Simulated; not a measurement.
Basis-set series for CH$_{5}$FINOZr, SMILES `C[O][Zr]([NH2])([F])[I]`. Total charge 0; spin multiplicity 1. Zr, I: def2 effective core potential. Geometry: relaxed with PBE0-D4/def2-TZVP. It is one conformer, not always the lowest.

| functional | basis | functions | energy (Eh) | HOMO (eV) | LUMO (eV) |
| --- | --- | --- | --- | --- | --- |
| PBE0-D4 | def2-TZVPP | 300 | -615.80320 | -7.28 | -0.98 |
| PBE0-D4 | def2-QZVPP | 541 | -615.82272 | -7.30 | -0.98 |
| ωB97M-V | def2-TZVPP | 300 | -615.89135 | -9.38 | 0.60 |
| ωB97M-V | def2-QZVPP | 541 | -615.90992 | -9.40 | 0.38 |

Task: Give the rows for def2-SVP. (Estimate.)

Result: the program gave:
```json
{"functional": "PBE0-D4", "basis": "def2-SVP", "functions": "138", "energy (Eh)": "-615.45928", "HOMO (eV)": "-7.19", "LUMO (eV)": "-0.88"}
{"functional": "ωB97M-V", "basis": "def2-SVP", "functions": "138", "energy (Eh)": "-615.53691", "HOMO (eV)": "-9.27", "LUMO (eV)": "0.82"}
```

Positive LUMOs are unbound and depend on the basis.

Wall times of runs on this molecule (11 atoms): PBE0-D4/def2-QZVPP single point, 5.5 s; PBE0-D4/def2-TZVP vibrational analysis, 2.6 min. They ran on one NVIDIA H100 GPU, with 2 threads (processor not recorded). Some GPUs were shared, so the times are rough. The program was a development build.
